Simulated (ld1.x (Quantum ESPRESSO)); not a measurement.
**Scattering properties, ultrasoft potential for Gd**

Gd (Z = 64), ultrasoft, made with ld1.x (Quantum ESPRESSO) 7.5 (LDA (PZ), scalar-relativistic). Core [Kr] 4d10 4f7, reference 5s2 5p6 5d1 6s1.5 6p0 (charge +0.5). Waves: 5s (bound): rcut 1.70, rcutus 1.85 bohr; 6s (bound): rcut 1.70, rcutus 1.85 bohr; 5p (bound): rcut 2.20, rcutus 2.40 bohr; 6p (bound, empty): rcut 2.20, rcutus 2.40 bohr; 5d (bound): rcut 2.00, rcutus 2.30 bohr; 5d channel at 2.4 Ry: rcut 2.00, rcutus 2.30 bohr. Local part: all-electron potential smoothed inside 1.55 bohr (lloc = -1). Core correction: a·sin(br)/r model core, default radius (core density twice the valence density). Augmentation charge: built from norm-conserving waves at rcut, not smoothed further.

The phase is arctan(r·u′/u) with u = r·R(r), unwrapped; energies in Ry, scanned from -6 to 5 Ry. A pole is an energy at which the radial function vanishes at the test radius. The pseudo phase is shifted by a multiple of π to meet the all-electron one at the reference energy, and phase errors are pseudo minus all-electron; the curves can meet again beyond the range given. Levels narrower than the energy grid can be missing from the lists of poles.

Q: For each channel, where are the poles, and over which energies does the pseudopotential scatter like the atom?

A:

| channel | radius (bohr) | reference energy (Ry) | poles, all-electron | poles, pseudo | unbroken range about the reference energy with phases within 0.05 rad | phase error 1 Ry above the reference energy (rad) |
| --- | --- | --- | --- | --- | --- | --- |
| s | 2.61 | -0.50 | -3.76, 3.75 | -3.83, -2.39, 4.48 | not even at the reference energy | +1.142 |
| p | 2.61 | -0.26 | -1.91 | -1.99, -0.61 | not even at the reference energy | +0.327 |
| d | 2.61 | -0.41 | 0.77 | 0.19, 1.45 | not even at the reference energy | -2.803 |

A Bessel basis up to 400 Ry misses an occupied level by 1.03 Ry, so cutoffs and ghosts were not judged. Its overlap operator is not positive definite in a basis up to 400 Ry (lowest eigenvalue p -0.15), so the file is unfit for use: the generalised eigenproblem breaks down once the basis is large enough, and its test numbers describe a broken file. The potential misses its own reference levels by up to 0.9 eV.

Phases in the p channel:

```csv
E (Ry),all-electron,pseudo
-6.00,1.391,4.521
-5.48,1.379,4.508
-4.96,1.364,4.492
-4.44,1.342,4.469
-3.92,1.310,4.434
-3.40,1.252,4.369
-2.88,1.082,4.154
-2.36,-0.826,2.048
-1.84,-1.598,1.511
-1.32,-1.721,1.374
-0.80,-1.796,-0.108
-0.28,-1.876,-1.722
0.24,-1.990,-1.805
0.76,-2.210,-1.872
1.28,-2.763,-1.953
1.80,-3.736,-2.066
2.32,-4.243,-2.248
2.84,-4.444,-2.572
3.36,-4.547,-3.119
3.88,-4.609,-3.697
4.40,-4.653,-4.056
4.92,-4.687,-4.253
```

Run time: the run behind this took 2.8 s of wall time on one thread (processor not recorded).
